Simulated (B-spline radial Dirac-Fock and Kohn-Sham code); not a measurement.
**Magnetic form factor of the 4f shell of Bk⁴⁰⁺**

System: the Bk⁴⁰⁺ ion, [Kr] 4d10 4f11.

Calculated with a B-spline atomic structure program, using Dirac-Fock densities. ⟨j_K⟩ is the integral of the 4f radial density with the spherical Bessel function j_K(4πsr), s = sin θ/λ.

Hund's rules give S = 3/2, L = 6, J = 15/2 for 4f11, so g = 1.200, and the dipole approximation is F = ⟨j0⟩ + C₂⟨j2⟩ with C₂ = (2 − g)/g = 0.667.

```
s (Å⁻¹)    ⟨j0⟩    ⟨j2⟩    ⟨j4⟩    ⟨j6⟩  F (dipole)
      0  1.0000  0.0000  0.0000  0.0000      1.0000
   0.07  0.9963  0.0015  0.0000  0.0000      0.9973
   0.08  0.9952  0.0019  0.0000  0.0000      0.9965
    0.1  0.9925  0.0030  0.0000  0.0000      0.9945
   0.12  0.9892  0.0043  0.0000  0.0000      0.9921
   0.14  0.9854  0.0058  0.0000  0.0000      0.9893
   0.17  0.9785  0.0086  0.0000  0.0000      0.9842
   0.21  0.9674  0.0130  0.0001  0.0000      0.9760
   0.25  0.9541  0.0182  0.0001  0.0000      0.9662
   0.31  0.9303  0.0275  0.0003  0.0000      0.9486
   0.37  0.9021  0.0383  0.0006  0.0000      0.9276
   0.45  0.8585  0.0548  0.0013  0.0000      0.8951
   0.54  0.8026  0.0754  0.0026  0.0001      0.8529
   0.65  0.7267  0.1022  0.0051  0.0002      0.7948
   0.78  0.6305  0.1340  0.0097  0.0004      0.7198
   0.95  0.5021  0.1719  0.0185  0.0013      0.6168
   1.14  0.3663  0.2046  0.0321  0.0031      0.5026
   1.38  0.2200  0.2264  0.0531  0.0075      0.3710
```

Radial moments of the shell: ⟨r²⟩ = 0.1020, ⟨r⁴⟩ = 0.01690, ⟨r⁶⟩ = 0.004165 in powers of bohr.
